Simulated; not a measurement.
Reactions of C$_{6}$H$_{12}$O$_{2}$ (`CCC(C)C(=O)OC`).

Gas-phase electronic energies from the program, PBE0-D4/def2-TZVP geometries. CCSD(T)/CBS is the MP2 limit (def2-TZVPP, def2-QZVPP) plus CCSD(T) − MP2 in def2-TZVPP, frozen cores. This one scheme is used for every species, atoms too. For atomizations the MP2-based limit and the directly extrapolated one differ by several kJ/mol either way, and by 10 to 25 for some Ge, Se and Sn compounds, so smaller differences from it don't rank the levels. No spin–orbit coupling; open shells (•) take unrestricted orbitals. Spin–orbit coupling would lower the free atoms: a little for C, O. Each species was taken in one conformer, which may not be the lowest.

(1) Order these by ΔE at CCSD(T)/CBS, lowest first. (An estimate is asked.)
A. `CCC(C)C(=O)OC` → `[CH2]` (triplet) + `CCC(C)C(=O)O`
B. `CCC(C)C(=O)OC` + `Sc1ccccc1` → `CSc1ccccc1` + `CCC(C)C(=O)O`
C. `CCC(C)C(=O)OC` + `FC[SiH2]S` → `CS[SiH2]CF` + `CCCC(=O)OC`
D. `CCC(C)C(=O)OC` + `C=C(O)Cl` → `C=C(Cl)OCC` + `CCC(=O)OC`
E. `CCC(C)C(=O)OC` + H₂ → `CCC(=O)OC` + `CC`
F. `CCC(C)C(=O)OC` → 6 C• + 12 H• + 2 O•
G. `CCC(C)C(=O)OC` → `CO[C]=O`• + `C[CH]CC`•
H. `CCC(C)C(=O)OC` + `CCC(C)O` → `CC[C@H](C)O[C@@H](C)CC` + `COC=O`

Largest T1 diagnostic: 0.020, for `CO[C]=O`•.

Answers

(1) E (-52.9 kJ/mol), B (-39.1 kJ/mol), C (+17.9 kJ/mol), D (+34.9 kJ/mol), H (+51.3 kJ/mol), A (+395.3 kJ/mol), G (+410.4 kJ/mol), F (+8246.4 kJ/mol).

Wall times of runs on species here (2 to 27 atoms): PBE0-D4/def2-TZVPP single point (18 runs), 0.05 to 9 s each on 2 to 4 threads, plus one NVIDIA H100 GPU for 7 of the runs; PBE0-D4/def2-TZVP vibrational analysis (12 runs), 0.15 s to 3.2 min each on 2 to 4 threads, plus one NVIDIA H100 GPU for 2 of the runs. They ran on various AMD EPYC, Arm Neoverse and Intel Xeon processors (where recorded). Some hosts and some GPUs were shared, and the program was a development build.
